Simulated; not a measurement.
The numbers below are computed, except where a source is named.
All-electron atom: the osmium ion Os3+ in [Xe] 4f14 5d5. Level of theory: non-relativistic Kohn-Sham, LDA (Slater exchange, Perdew-Wang correlation), spin-polarised, spherical densities, point nucleus; open shells are filled with parallel spins first (spin-orbit coupling, left out, can overturn this in heavy ions); relativity is left out, which matters for an element this heavy (a radial shooting solver on a logarithmic mesh with Libxc functionals).

Radial electron density D(r) = 4 pi r^2 rho(r):

r (bohr)  D(r) (e/bohr)   spin D(r)
0.001164          4.478  -0.0000493
0.001552          7.510  -0.0000826
0.00207           12.35   -0.000136
0.002761          19.78   -0.000218
0.003653          30.25   -0.000333
0.004873          44.76   -0.000494
0.006499          62.34   -0.000694
0.008599          79.80   -0.000908
0.01147           93.38    -0.00112
0.0153            97.60    -0.00125
0.0204            92.82   -0.000965
0.02699           89.29     0.00148
0.036             100.7      0.0133
0.04802           125.0      0.0536
0.06354           135.5       0.148
0.08474           119.7       0.297
0.113             111.1       0.378
0.1507            124.9       0.206
0.1995            109.1     -0.0341
0.266             72.28       0.228
0.3548            76.39       0.747
0.4695            75.84       0.416
0.6262            42.48     -0.0199
0.8351            21.29        1.36
1.114             15.47        3.53
1.474             9.097        3.77
1.966             3.324        2.15
2.622            0.7634       0.652
3.469            0.1025      0.0984
4.627          0.005349     0.00531

D(r) has 4 maxima, at r = 0.0148, 0.0615, 0.158, 0.410 bohr, and minima at 0.0259, 0.106, 0.293 bohr, inside which lie 1.94, 11.43, 30.28 electrons.

The calculation behind this took 0.4 s of wall time on one thread (processor not recorded).
